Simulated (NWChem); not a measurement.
|  | SMILES | formula | geometry optimised at |
|---|---|---|---|
| A | [Se](F)[GeH3] | GeH3SeF | PBE0/def2-SVP |
| B | Cl[Si](Cl)(F)O | SiHOCl2F | PBE-D3(BJ)/def2-SVP |
| C | [OH][Mg][Cl] | MgHOCl | PBE0-D3(BJ)/def2-TZVP |
| D | O[Si](F)(F)Cl | SiHOClF2 | PBE0/def2-SVP |

Rank by dipole moment, lowest first, as NWChem gives it at TPSS/STO-3G. Flexible species stand in one conformer each, which need not be the lowest.

A (1.40 D), D (2.17 D), B (3.05 D), C (3.60 D)
